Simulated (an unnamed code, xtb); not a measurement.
One start relaxed at several levels (xtb for GFN2-xTB, else the unnamed code in def2-TZVP; correlated levels with the program's default frozen cores; the unnamed code runs restricted): SiH2(Me)2 (intended: SMILES C[SiH2]C), reference geometry (rough xTB geometry).

```xyz
11

Si     0.3969    -0.3853    -0.5278
C     -0.6614     1.1543    -0.8630
C      0.3193    -0.8218     1.3190
H      1.7903    -0.1175    -0.9115
H     -0.1126    -1.5137    -1.3209
H     -1.7011     0.9901    -0.5930
H     -0.6362     1.4241    -1.9147
H     -0.3083     2.0122    -0.2969
H      0.9089    -1.7077     1.5348
H     -0.6999    -1.0209     1.6386
H      0.7042    -0.0139     1.9354
```
Charge 0, spin multiplicity 1.

MP2 started from a stationary point reached with PBE/def2-TZVP. Bonds are judged by distance (1.2 times the sum of covalent radii, 1.32 for bridging hydrogen, 1.5 where pieces are held stiffly; atoms across a flat four-ring of two O, N, S or halogen bridges, and doubly bridged s-block atoms, are not joined).

```
level     first stationary point  lowering from it (kcal/mol)  final structure  point group  C–Si bonds (Å)   C–H bonds (Å)  Si–H bonds (Å)  lowest mode (cm⁻¹)  rough cost (core-s, shared machine)
--------  ----------------------  ---------------------------  ---------------  -----------  --------------  --------------  --------------  ------------------  -----------------------------------
GFN2-xTB                 minimum                          0.0       same bonds          C2v           1.899  1.086 to 1.087           1.470                 116                                    -
PBE                      minimum                          0.0       same bonds          C2v           1.884  1.099 to 1.100           1.500                 150                                  100
PBE0                     minimum                          0.0       same bonds          C2v           1.873  1.092 to 1.093           1.491                 155                                  200
MP2                      minimum                          0.0       same bonds          C2v           1.875  1.091 to 1.092           1.483                 158       600 (from a pre-relaxed start)
```
